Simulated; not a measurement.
All-electron atom: U XLVII in [Kr] 4d10. All-electron calculation, Dirac Kohn-Sham, LB94 model potential, spin-unpolarised, spherical densities, finite nucleus; Fermi nuclear charge, rms radius 5.8571 fm. Program: a radial shooting solver on a logarithmic mesh with Libxc functionals.

Spin-orbit splittings of the eigenvalues, e(l+1/2) - e(l-1/2), with zeta = 2 splitting/(2l+1) and mean radii in bohr:

\begin{tabular}{lrrrrr}
shell & occ. & splitting (eV) & zeta (eV) & <r> j=l-1/2 & <r> j=l+1/2 \\ \hline
2p & 6 & 3854 & 2569 & 0.04566 & 0.05590 \\
3p & 6 & 900.5 & 600.3 & 0.1371 & 0.1548 \\
3d & 10 & 183.1 & 73.23 & 0.1335 & 0.1388 \\
4p & 6 & 276.8 & 184.5 & 0.2974 & 0.3262 \\
4d & 10 & 55.46 & 22.18 & 0.3146 & 0.3225 \\
5p & 0 & 115.1 & 76.72 & 0.5314 & 0.5687 \\
\end{tabular}

Run time: the run behind this took 0.22 s (wall time) on one thread (processor not recorded).
